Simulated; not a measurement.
Species: N2+. Configuration: [He] 2s2 3s1 (not the ground configuration).

Method: non-relativistic Kohn-Sham, BLYP, spin-polarised, spherical densities, point nucleus; open shells are filled with parallel spins first; computed with a radial shooting solver on a logarithmic mesh with Libxc functionals.

Energy parts (hartree):
part                      energy
total                  -51.93901
kinetic                 51.84591
electron-nucleus      -114.48807
Hartree                 16.14551
exchange-correlation    -5.44236

Orbitals (lengths in bohr, moments of r in powers of bohr; r(max) is where P^2 peaks):
| orbital | occ. | eigenvalue (hartree) | r(max) | <1/r> | <r> |
|---|---|---|---|---|---|
| 1s up | 1 | -16.18626 | 0.1483 | 6.645 | 0.2292 |
| 1s down | 1 | -16.17982 | 0.1483 | 6.644 | 0.2293 |
| 2s up | 1 | -2.14563 | 0.9221 | 1.308 | 1.116 |
| 2s down | 1 | -2.13522 | 0.9252 | 1.304 | 1.118 |
| 3s up | 1 | -0.63332 | 2.833 | 0.4549 | 3.083 |

The highest occupied level is 3s up at -17.234 eV. The spin density at the nucleus is 1.402 e/bohr^3 (1s 0.037, 2s 0.053, 3s 1.312), a Fermi contact field of 73.5 T. The electron density at the nucleus is 213.8 e/bohr^3. Spin moment in Bohr magnetons: 1. The density falls to 0.001 e/bohr^3 at r = 4.07 bohr. Summed over all electrons, <r^2> = 13.85 bohr^2, which gives a Langevin (diamagnetic) susceptibility term of -11 x 10^-6 cm^3/mol. Virial ratio -V/T = 2.00180.

The run behind this needed 0.06 s of wall time on one thread (processor not recorded).
